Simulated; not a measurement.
Reaction (ligand exchange at the Si–Cl bond): `CO[SiH](Cl)Cl` + `O[SiH3]` → `CO[SiH](Cl)O[SiH3]` + HCl

Isolated molecules relaxed with PBE0-D4/def2-TZVP; ΔE leaves out vibrations. CBS: MP2 limit from def2 TZ/QZ plus the TZ coupled-cluster correction, frozen cores. This one scheme is used for every species. DFT in def2-TZVPP. One conformer a species, not always the lowest.

`CO[SiH](Cl)Cl`:

Cartesian coordinates in Å:
```
C -0.629 -0.927 0.846
O 0.124 0.269 0.759
Si 0.648 0.981 -0.591
Cl 1.869 -0.273 -1.646
Cl -0.919 1.475 -1.807
H -0.085 -1.764 0.400
H -0.799 -1.135 1.902
H -1.593 -0.816 0.344
H 1.384 2.190 -0.207
```

`O[SiH3]`:

Cartesian coordinates in Å:
```
O 1.241 0.290 0.138
Si -0.306 -0.244 -0.054
H 1.378 1.230 0.256
H -1.151 0.083 1.128
H -0.212 -1.713 -0.213
H -0.950 0.354 -1.256
```

`CO[SiH](Cl)O[SiH3]`:

```xyz
13

C     0.178    2.248   -0.964
O    -0.112    1.115   -0.173
Si    0.955   -0.005    0.315
Cl    1.965   -0.730   -1.320
O     0.137   -1.191    1.033
Si   -1.166   -2.184    0.874
H     0.890    2.912   -0.464
H     0.589    1.954   -1.935
H    -0.753    2.792   -1.124
H     1.959    0.535    1.247
H    -2.371   -1.509    1.416
H    -1.383   -2.521   -0.555
H    -0.889   -3.416    1.649
```

HCl:

Z-matrix (Å, degrees):
```
Cl
H 1 1.279
```

```tsv
level	ΔE (eV)
B2PLYP	-0.28
r2SCAN	-0.23
```

Problem. What does CCSD(T)/CBS give? (Best estimate.)

Solution. The program gave: -0.29 eV. The listed levels differ from it by 0.01, 0.06 eV.

Largest T1 diagnostic among the species: 0.011.

In def2-TZVPP, CCSD(T) changes the Hartree–Fock value by +0.07 eV (the triples alone add +0.02 eV) and MP2 changes it by +0.12 eV. The D4 term adds −0.05 eV with B3LYP and −0.03 eV with PBE0; it sums over pairs of atoms, weighted by their polarisabilities, and B3LYP, whose exchange is more repulsive, gets the larger term. From PBE to PBE0 (25 % exact exchange), in def2-TZVPP and without D4, ΔE moves by −0.05 eV.

B3LYP here is the variant with VWN-RPA as its local correlation; programs differ in this.

CCSD(T)/CBS has its own doubt, a few kJ/mol and more with outer-core shells, so smaller differences from it don't rank the levels.

Wall-clock times of runs on species here (2 to 13 atoms): PBE0-D4/def2-TZVPP single point (4 runs), 0.2 to 11 s each on 2 to 4 threads, plus one NVIDIA H100 GPU for one of the runs; CCSD(T)/def2-TZVPP single point (4 runs), 0.25 s to 2.1 min each on 2 to 4 threads, plus one NVIDIA H100 GPU for one of the runs; PBE0-D4/def2-TZVP relaxation (4 runs), 0.65 to 66 s each on 2 to 4 threads, plus one NVIDIA H100 GPU for one of the runs; PBE0-D4/def2-TZVP vibrational analysis (3 runs), 1.5 s to 2.3 min each on 2 to 4 threads. They ran on AMD EPYC 7R13 or Arm Neoverse V1 (where recorded). Some hosts and some GPUs were shared, so the times are rough. The program was a development build.
